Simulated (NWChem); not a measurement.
# CH3NOSi; SMILES C1=N[SiH2]O1

```xyz
7

C     -0.0651    -1.1705     0.0000
N     -1.1655    -0.4803     0.0000
Si    -0.0360     0.9101     0.0000
O      1.1122    -0.4463     0.0000
H      0.0412    -2.2763     0.0000
H      0.0574     1.7454     1.2387
H      0.0574     1.7454    -1.2387
```
Atoms are numbered in this order, from 1.

Computed with NWChem. The geometry was optimised at PBE-D3(BJ)/def2-SVP. Vertical excitations in the gas phase; the lowest state need not have the same character in each row.

For level CAM-B3LYP/def2-SVP, full TDDFT:

```
Property                                  Value
----------------------------------------  -----
oscillator strength of that bright state  0.061
orbital gap (eV)                          10.04
```

Task: Estimate the same quantities for level B3LYP/def2-SVP, full TDDFT.

Result: 
| Quantity | Value |
|---|---|
| oscillator strength of that bright state | 0.051 |
| orbital gap (eV) | 7.01 |
